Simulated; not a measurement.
Program: an electronic-structure code.

input.yaml

```yaml
crystal:
  periodic: [false, false, false]
  atoms:
    - { symbol: "N", position_ang: [-0.08, 1.9443, 1.7029] }
    - { symbol: C, position_ang: [0.3988, 1.1856, 0.8408] }
    - { symbol: Ge, position_ang: [-0.6835, -0.1684, -0.0385] }
    - { symbol: C, position_ang: [0.547, -1.1813, -1.2426] }
    - { symbol: Cl, position_ang: [1.753, -2.022, -0.3341] }
    - { symbol: H, position_ang: [-1.1288, 1.9419, 1.9291] }
    - { symbol: H, position_ang: [1.4844, 1.2776, 0.6111] }
    - { symbol: H, position_ang: [-1.214, -1.1006, 1.0372] }
    - { symbol: H, position_ang: [-1.7913, 0.5184, -0.783] }
    - { symbol: H, position_ang: [-0.1436, -1.9454, -1.7429] }
    - { symbol: H, position_ang: [0.9233, -0.507, -1.9594] }
basis:
  gaussian: { orbitals: def2-SVP }
hamiltonian:
  xc: { name: BHLYP }
neb:
  order_check: false
  images: 0
  f_tol: 0.03
  max_iterations: 8
  final_atoms:
    - { symbol: "N", position_ang: [-0.08, 1.9443, 1.7029] }
    - { symbol: C, position_ang: [0.3988, 1.1856, 0.8408] }
    - { symbol: Ge, position_ang: [-0.6835, -0.1684, -0.0385] }
    - { symbol: C, position_ang: [-1.4412, -1.31523, 1.41085] }
    - { symbol: Cl, position_ang: [-2.50664, -0.41005, 2.42676] }
    - { symbol: H, position_ang: [-1.1288, 1.9419, 1.9291] }
    - { symbol: H, position_ang: [1.4844, 1.2776, 0.6111] }
    - { symbol: H, position_ang: [-1.8151, 0.54554, -0.75776] }
    - { symbol: H, position_ang: [0.19169, -0.93338, -0.98825] }
    - { symbol: H, position_ang: [-2.04827, -2.09841, 0.8371] }
    - { symbol: H, position_ang: [-0.63623, -1.77453, 1.91199] }
  initial_path:
    images:
      - { positions_ang: [[-0.08, 1.9443, 1.7029], [0.3988, 1.1856, 0.8408], [-0.6835, -0.1684, -0.0385], [0.547, -1.1813, -1.2426], [1.753, -2.022, -0.3341], [-1.1288, 1.9419, 1.9291], [1.4844, 1.2776, 0.6111], [-1.214, -1.1006, 1.0372], [-1.7913, 0.5184, -0.783], [-0.1436, -1.9454, -1.7429], [0.9233, -0.507, -1.9594]] }
      - { positions_ang: [[-0.0061674, 1.84921735, 1.74313925], [0.36057299, 1.23952817, 0.78827256], [-0.70514837, -0.12907997, -0.08780484], [0.5517873, -1.19339108, -1.20294757], [1.7042851, -2.01427852, -0.22337833], [-0.95727364, 1.70387835, 2.06861401], [1.34018296, 1.4753805, 0.46671785], [-1.29089609, -1.01684294, 0.98980618], [-1.76870706, 0.54278054, -0.8953752], [-0.1290081, -1.96501069, -1.7046776], [0.96567231, -0.54908173, -1.92176629]] }
      - { positions_ang: [[0.0676652, 1.75413471, 1.7833785], [0.32234598, 1.29345635, 0.73574511], [-0.72679674, -0.08975994, -0.13710969], [0.55657461, -1.20548215, -1.16329515], [1.6555702, -2.00655704, -0.11265667], [-0.78574729, 1.46585671, 2.20812801], [1.19596593, 1.673161, 0.32233569], [-1.36779218, -0.93308588, 0.94241237], [-1.74611411, 0.56716109, -1.0077504], [-0.1144162, -1.98462137, -1.6664552], [1.00804461, -0.59116347, -1.88413258]] }
      - { positions_ang: [[0.1414978, 1.65905206, 1.82361775], [0.28411896, 1.34738452, 0.68321767], [-0.74844511, -0.05043991, -0.18641453], [0.56136191, -1.21757323, -1.12364272], [1.60685531, -1.99883555, -0.001935], [-0.61422093, 1.22783506, 2.34764202], [1.05174889, 1.8709415, 0.17795354], [-1.44468827, -0.84932882, 0.89501855], [-1.72352117, 0.59154163, -1.1201256], [-0.0998243, -2.00423206, -1.6282328], [1.05041692, -0.6332452, -1.84649887]] }
      - { positions_ang: [[0.2153304, 1.56396941, 1.86385701], [0.24589195, 1.40131269, 0.63069022], [-0.77009349, -0.01111988, -0.23571937], [0.56614922, -1.2296643, -1.0839903], [1.55814041, -1.99111407, 0.10878666], [-0.44269458, 0.98981342, 2.48715602], [0.90753185, 2.06872201, 0.03357139], [-1.52158436, -0.76557177, 0.84762473], [-1.70092822, 0.61592218, -1.23250079], [-0.0852324, -2.02384274, -1.5900104], [1.09278923, -0.67532694, -1.80886517]] }
      - { positions_ang: [[0.1414978, 1.65905206, 1.82361775], [0.28411896, 1.34738452, 0.68321767], [-0.74844511, -0.05043991, -0.18641453], [0.06431191, -1.25105573, -0.46028022], [0.54194531, -1.59584805, 0.68828], [-0.61422093, 1.22783506, 2.34764202], [1.05174889, 1.8709415, 0.17795354], [-1.59496327, -0.43779382, 0.44627855], [-1.22777367, 0.22859663, -1.1714381], [-0.5759918, -2.04248456, -0.9832328], [0.66053442, -0.9501277, -0.87865137]] }
      - { positions_ang: [[0.0676652, 1.75413471, 1.7833785], [0.32234598, 1.29345635, 0.73574511], [-0.72679674, -0.08975994, -0.13710969], [-0.43752539, -1.27244715, 0.16342985], [-0.4742498, -1.20058204, 1.26777333], [-0.78574729, 1.46585671, 2.20812801], [1.19596593, 1.673161, 0.32233569], [-1.66834218, -0.11001588, 0.04493237], [-0.75461911, -0.15872891, -1.1103754], [-1.0667512, -2.06112637, -0.3764552], [0.22827961, -1.22492847, 0.05156242]] }
      - { positions_ang: [[-0.0061674, 1.84921735, 1.74313925], [0.36057299, 1.23952817, 0.78827256], [-0.70514837, -0.12907997, -0.08780484], [-0.9393627, -1.29383858, 0.78713993], [-1.4904449, -0.80531602, 1.84726667], [-0.95727364, 1.70387835, 2.06861401], [1.34018296, 1.4753805, 0.46671785], [-1.74172109, 0.21776206, -0.35641382], [-0.28146456, -0.54605446, -1.0493127], [-1.5575106, -2.07976819, 0.2303224], [-0.20397519, -1.49972923, 0.98177621]] }
      - { positions_ang: [[-0.08, 1.9443, 1.7029], [0.3988, 1.1856, 0.8408], [-0.6835, -0.1684, -0.0385], [-1.4412, -1.31523, 1.41085], [-2.50664, -0.41005, 2.42676], [-1.1288, 1.9419, 1.9291], [1.4844, 1.2776, 0.6111], [-1.8151, 0.54554, -0.75776], [0.19169, -0.93338, -0.98825], [-2.04827, -2.09841, 0.8371], [-0.63623, -1.77453, 1.91199]] }
```

Launched with:

```bash
$ dft run input.yaml --threads 2 --pin off --max-ram 3072MiB --backend cpu --events-out ev --progress --plain --runs-dir out
```

**Question.** What happens when this is run?

**Answer.** The input was rejected before any iteration.

```
Error: 2 input errors — fix all and re-run
  1. invalid value for `neb.images`: must be ≥ 1; got 0
  2. invalid value for `neb.initial_path`: its number of entries is 9 where neb.images is 0 — a listed band holds both endpoints and every movable image in path order, neb.images + 2 = 2 entries, and is never re-spaced: set neb.images to 7, or list 2 entries
```

The BHLYP/def2-SVP path search behind this (11 atoms in its input) lasted 0.03 s of wall time on 2 threads of Arm Neoverse V1. The host was shared with other jobs. The program was a development build.
